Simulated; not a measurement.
Reaction (formal exchange of groups at the Se–C bond): `OC[Se]CF` + `BC` → `CB[Se]CF` + CH₃OH

Program: an electronic-structure code. Geometries: PBE0-D4/def2-TZVP. ΔE: electronic, gas phase. CCSD(T)/CBS is the MP2 limit (def2-TZVPP, def2-QZVPP) plus CCSD(T) − MP2 in def2-TZVPP, frozen cores. This one scheme is used for every species. For Se outer-core shells are correlated without core-valence functions, which leaves a few kJ/mol of doubt a bond. Scalar relativity is left out up to krypton. Each species was taken in one conformer, which may not be the lowest.

`OC[Se]CF`:

Cartesian coordinates in Å:
```
O -1.039 -1.300 0.686
C -1.298 -0.052 0.128
Se -0.066 0.449 -1.319
C 1.520 0.481 -0.214
F 1.612 1.625 0.541
H -1.107 -1.964 -0.007
H -1.195 0.686 0.922
H -2.296 0.030 -0.314
H 1.487 -0.378 0.458
H 2.381 0.424 -0.881
```

`BC`:

Cartesian coordinates in Å:
```
B -0.291 0.753 -0.348
C 0.188 -0.552 0.333
H -1.338 0.797 -0.929
H 0.405 1.729 -0.366
H -0.607 -1.232 0.646
H 0.730 -1.077 -0.474
H 0.913 -0.418 1.138
```

`CB[Se]CF`:

```xyz
11

C    -1.984    0.900   -0.065
B    -0.667    0.102    0.155
Se    0.972    0.652   -0.668
C     2.161   -0.758   -0.034
F     2.266   -1.770   -0.949
H    -2.394    1.209    0.903
H    -1.898    1.782   -0.703
H    -2.739    0.234   -0.500
H    -0.619   -0.874    0.846
H     3.149   -0.321    0.119
H     1.752   -1.155    0.895
```

CH₃OH:

```xyz
6

C    -0.142   -0.326    0.024
O     0.642    0.779    0.411
H    -0.016   -1.091    0.791
H     0.177   -0.750   -0.936
H    -1.209   -0.080   -0.039
H     0.548    1.467   -0.252
```

| species | CCSD(T)/CBS(def2) energy (Eh) |
| --- | --- |
| `OC[Se]CF` | -2654.75969 |
| `BC` | -65.83255 |
| `CB[Se]CF` | -2605.02067 |
| CH₃OH | -115.61712 |

Work out ΔE.

ΔE = (-2605.02067) + (-115.61712) − (-2654.75969) − (-65.83255) = -0.04555 Eh = -1.24 eV.

Largest T1 diagnostic among the species: 0.012.

In def2-TZVPP, CCSD(T) changes the Hartree–Fock value by −0.05 eV (the triples alone add −0.01 eV) and MP2 changes it by −0.07 eV.

Wall-clock times of runs on species here (6 to 11 atoms): PBE0-D4/def2-TZVPP single point (4 runs), 1.2 to 3.7 s each on 2 to 4 threads; MP2/def2-QZVPP single point (2 runs), 25 to 31 s each on 4 threads; PBE0-D4/def2-TZVP vibrational analysis (2 runs), 29 to 38 s each on 2 threads; CCSD(T)/def2-TZVPP single point (4 runs), 6.5 s to 5.4 min each on 2 to 4 threads. They ran on Arm Neoverse V1 or Intel Xeon Platinum 8259CL (where recorded). Some hosts were shared with other jobs. The program was a development build.
